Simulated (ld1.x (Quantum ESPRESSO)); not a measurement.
# PBEsol ultrasoft dataset for No, fully relativistic all-electron reference.

nobelium (No), ultrasoft, made with ld1.x (Quantum ESPRESSO) 7.5 (PBEsol, fully relativistic). Core [Xe] 4f14 5d10, reference 5f14 6s2 6p6 6d0 7s1.5 7p0 (charge +0.5). Waves: 6s (bound): rcut 1.55, rcutus 1.60 bohr; 7s (bound): rcut 1.55, rcutus 1.60 bohr; 6p (bound): rcut 2.05, rcutus 2.40 bohr; 7p (bound, empty): rcut 2.05, rcutus 2.40 bohr; 6d (bound, empty): rc 0.95 bohr; 6d channel at 0.45 Ry: rc 0.95 bohr; 5f (bound): rcut 0.75, rcutus 1.05 bohr; 5f channel at 0.4 Ry: rcut 0.75, rcutus 1.05 bohr. Local part: all-electron potential smoothed inside 0.95 bohr (lloc = -1). Core correction: none. Augmentation charge: PSQ, radius 0.85 bohr.

Open shells are filled in proportion to 2j + 1 (rel_dist='average').

All-electron outer shells of the reference configuration (PBEsol, scalar-relativistic, ld1.x):

| shell | level (eV) | outermost node (bohr) | outermost maximum (bohr) |
| --- | --- | --- | --- |
| 5p | -305.60 | 0.35 | 0.59 |
| 5d | -149.80 | 0.36 | 0.65 |
| 6s | -67.49 | 0.64 | 1.09 |
| 6p | -29.05 | 0.73 | 1.35 |
| 5f | -9.17 | 0.36 | 0.79 |
| 7s | -6.88 | 1.44 | 3.00 |
| 6d | -2.94 | 0.88 | 2.31 |
| 7p | -2.80 | 1.93 | 4.48 |

(1) Is a potential produced?

Answers

(1) No. ld1.x (Quantum ESPRESSO) 7.5 stopped with "find_q: problem finding q": no Bessel wave vectors were found that match the logarithmic derivative at the chosen radius.

Time and hardware: the calculation behind this lasted 0.52 s of wall time on one thread (processor not recorded).
